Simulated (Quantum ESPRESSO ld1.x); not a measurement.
One sound ld1.x (Quantum ESPRESSO 7.5) input for neutral scandium gives E = -763.153 hartree in 23 iterations:

```
 &input
    zed=21.0,
    iswitch=1,
    rel=2,
    dft='PBESOL',
    config='[Ar] 3d1 4s2',
    verbosity='high',
    lsmall=.true.,
    prefix='ld1',
    max_out_wfc=37,
    file_charge='ld1.rho',
 /
```

Changed or added lines, one case at a time, and what came of them:

- dft='PBE0': silently wrong. The run ends normally but computes no exact exchange: ld1.x 7.5 accepts the name and uses a semilocal functional in its place (index line 6 4 8 4 0 0 0). The numbers are not those of the hybrid.
- iswitch=5: refused. The program stops in ld1_readin with "wrong iswitch": iswitch takes 1 to 4.
- config='[Ar] 3d1 4s2 4s2': refused. The program stops in el_config with "occupation wrong": a shell may stand twice only as spin up and down (lsd = 1) or as its two j (rel = 2, l > 0), within their capacities.
- beta=0.95: harmless. The Broyden-type mixing copes: 14 iterations against 23, same energy.
- ecut=1: refused. The program stops in ld1_readin with "reading input namelist": the namelist holds a keyword that &input does not know.
- config='[Ar] 3d1 4s': refused. The program stops in el_config with "no occupancy field?": each term needs its occupation.
- dx=0.001: refused. The program stops in do_mesh with "ndmx is too small": the mesh holds 3500 points at most, so dx, xmin and rmax must fit that.
